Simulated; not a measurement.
Reactions of `[F][GaH][GaH2]`.

Gas-phase electronic energies from the program, PBE0-D4/def2-TZVP geometries. CCSD(T)/CBS is the MP2 limit (def2-TZVPP, def2-QZVPP) plus CCSD(T) − MP2 in def2-TZVPP, frozen cores. This one scheme is used for every species. DFT in def2-TZVPP. def2 core potentials past Kr. For As, Ga, I outer-core shells are correlated without core-valence functions, which leaves a few kJ/mol of doubt a bond. Scalar relativity is left out up to krypton. One conformer a species, not always the lowest.

| reaction | CCSD(T)/CBS(def2) (kJ/mol) |
| --- | --- |
| `[F][GaH][GaH2]` + `BN` → `B[NH][GaH][F]` + `[GaH3]` | 3 |
| `[F][GaH][GaH2]` + H₂S → `[F][GaH][SH]` + `[GaH3]` | ? |
| `[F][GaH][GaH2]` + `C=N` → `C=[N][GaH2]` + `[F][GaH2]` | ? |
| `[F][GaH][GaH2]` + HI → `[F][GaH][I]` + `[GaH3]` | -87 |
| `[F][GaH][GaH2]` + H₂ → `[GaH2][GaH2]` + H–F | 81 |
| `[F][GaH][GaH2]` + `FC1BO1` → `[GaH2][CH]1BO1` + `[F][GaH][F]` | -110 |
| `[F][GaH][GaH2]` + arsine → `[GaH2][AsH2]` + `[F][GaH2]` | -21 |

(1) Fill in the missing values. (Estimate.)

Largest T1 diagnostic: 0.017, for `C=[N][GaH2]`.

Answers

(1) The program gave: `[F][GaH][GaH2]` + H₂S → `[F][GaH][SH]` + `[GaH3]`: -50.0 kJ/mol; `[F][GaH][GaH2]` + `C=N` → `C=[N][GaH2]` + `[F][GaH2]`: +13.4 kJ/mol.

Wall times of runs on species here (2 to 8 atoms): PBE0-D4/def2-TZVPP single point (19 runs), 0.05 to 3.6 s each; PBE0-D4/def2-TZVP vibrational analysis (19 runs), 0.15 s to 2.2 min each. They ran on 2 to 4 threads of various AMD EPYC, Arm Neoverse and Intel Xeon processors (where recorded). Some hosts were shared, and the program was a development build.
